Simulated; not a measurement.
Results of a calculation; reference values are marked as such.
Problem. Species: Db IV. Configuration: [Rn] 5f14 6d2. Code: a radial shooting solver on a logarithmic mesh with Libxc functionals. Model: Dirac Kohn-Sham, PBE, spin-unpolarised, spherical densities, finite nucleus; open shells fill j = l - 1/2 first; Fermi nuclear charge, rms radius 5.96 fm (estimated from 0.836 A^(1/3) + 0.57 fm). Some entries of the table are withheld. Estimate them.

| orbital | occ. | eigenvalue (eV) | <1/r> (bohr^-1) |
|---|---|---|---|
| 1s1/2 | 2 | -161101.8 | 159.1 |
| 2s1/2 | 2 | -31762.22 | 41.68 |
| 2p1/2 | 2 | -30841.73 | 41.91 |
| 2p3/2 | 4 | -23270.25 | 26.61 |
| 3s1/2 | 2 | -8363.959 | 14.85 |
| 3p1/2 | 2 | -7925.407 | 14.82 |
| 3p3/2 | 4 | -6122.045 | 10.75 |
| 3d3/2 | 4 | -5434.464 | (1) |
| 3d5/2 | 6 | -5102.548 | (2) |
| 4s1/2 | 2 | -2311.815 | 6.357 |
| 4p1/2 | 2 | (3) | 6.262 |
| 4p3/2 | 4 | (4) | 4.873 |
| 4d3/2 | 4 | -1275.068 | 4.703 |
| 4d5/2 | 6 | -1189.161 | 4.459 |
| 4f5/2 | 6 | (5) | 4.233 |
| 4f7/2 | 8 | (6) | 4.142 |
| 5s1/2 | 2 | -573.6669 | 2.910 |
| 5p1/2 | 2 | -484.2263 | 2.802 |
| 5p3/2 | 4 | -349.1053 | 2.263 |
| 5d3/2 | 4 | -218.5371 | 2.048 |
| 5d5/2 | 6 | -198.8473 | 1.948 |
| 6s1/2 | 2 | -109.6921 | 1.229 |
| 6p1/2 | 2 | (7) | 1.109 |
| 6p3/2 | 4 | (8) | 0.8806 |
| 5f5/2 | 6 | -51.5004 | 1.487 |
| 5f7/2 | 8 | -48.1588 | 1.444 |
| 6d3/2 | 2 | -27.9943 | 0.6285 |
| 6d5/2 | 0 | -26.3621 | 0.5930 |

Solution. 
(1) 3d3/2 <1/r> (bohr^-1): 10.65
(2) 3d5/2 <1/r> (bohr^-1): 9.961
(3) 4p1/2 eigenvalue (eV): -2102.814
(4) 4p3/2 eigenvalue (eV): -1602.699
(5) 4f5/2 eigenvalue (eV): -757.6894
(6) 4f7/2 eigenvalue (eV): -733.1574
(7) 6p1/2 eigenvalue (eV): -81.2213
(8) 6p3/2 eigenvalue (eV): -58.3106

Timing: the calculation behind this took 0.28 s (wall time) on one thread (processor not recorded).
